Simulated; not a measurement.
Q: All-electron atom: Md8+ in [Hg] 5f(5/2: 6, 7/2: 2) 6p(1/2: 1, 3/2: 4) (not the ground configuration). All-electron calculation, Dirac Kohn-Sham, relativistic LDA (MacDonald-Vosko exchange, VWN5 correlation), spin-unpolarised, spherical densities, finite nucleus; Fermi nuclear charge, rms radius 5.89 fm (estimated from 0.836 A^(1/3) + 0.57 fm). Program: a radial shooting solver on a logarithmic mesh with Libxc functionals. Some entries of the table are withheld. Estimate them.

| orbital | occ. | eigenvalue (eV) | r(max) (bohr) | <r> (bohr) |
|---|---|---|---|---|
| 1s1/2 | 2 | -144678.7 | 0.006827 | 0.01188 |
| 2s1/2 | 2 | -28157.78 | 0.04208 | 0.04892 |
| 2p1/2 | 2 | -27292.00 | 0.02911 | 0.03901 |
| 2p3/2 | 4 | -21241.90 | 0.03924 | 0.05048 |
| 3s1/2 | 2 | -7417.168 | 0.1194 | 0.1279 |
| 3p1/2 | 2 | -7011.663 | (1) | 0.1194 |
| 3p3/2 | 4 | -5581.727 | (2) | 0.1398 |
| 3d3/2 | 4 | -4945.546 | 0.09874 | 0.1198 |
| 3d5/2 | 6 | -4670.926 | 0.1039 | 0.1257 |
| 4s1/2 | 2 | -2083.560 | 0.2643 | 0.2756 |
| 4p1/2 | 2 | -1893.408 | 0.2592 | 0.2722 |
| 4p3/2 | 4 | -1502.625 | 0.2967 | 0.3111 |
| 4d3/2 | 4 | -1202.556 | 0.2828 | 0.3041 |
| 4d5/2 | 6 | -1133.091 | 0.2932 | 0.3152 |
| 4f5/2 | 6 | -735.6851 | 0.2435 | (3) |
| 4f7/2 | 8 | -716.1618 | 0.2479 | (4) |
| 5s1/2 | 2 | -581.2624 | 0.5354 | 0.5566 |
| 5p1/2 | 2 | (5) | 0.5450 | 0.5716 |
| 5p3/2 | 4 | (6) | 0.6187 | 0.6510 |
| 5d3/2 | 4 | -280.1407 | 0.6510 | 0.7035 |
| 5d5/2 | 6 | -264.3682 | 0.6735 | 0.7291 |
| 6s1/2 | 2 | -178.2544 | 1.085 | 1.148 |
| 6p1/2 | 1 | -151.1447 | 1.151 | 1.230 |
| 5f5/2 | 6 | -130.5978 | 0.7676 | 0.9028 |
| 6p3/2 | 4 | -128.7868 | 1.314 | 1.399 |
| 5f7/2 | 2 | -127.7688 | 0.7811 | 0.9196 |

A: 
(1) 3p1/2 r(max) (bohr): 0.1097
(2) 3p3/2 r(max) (bohr): 0.1296
(3) 4f5/2 <r> (bohr): 0.2970
(4) 4f7/2 <r> (bohr): 0.3023
(5) 5p1/2 eigenvalue (eV): -501.5445
(6) 5p3/2 eigenvalue (eV): -397.6582

Run time: the run behind this took 0.14 s of wall time on one thread (processor not recorded).
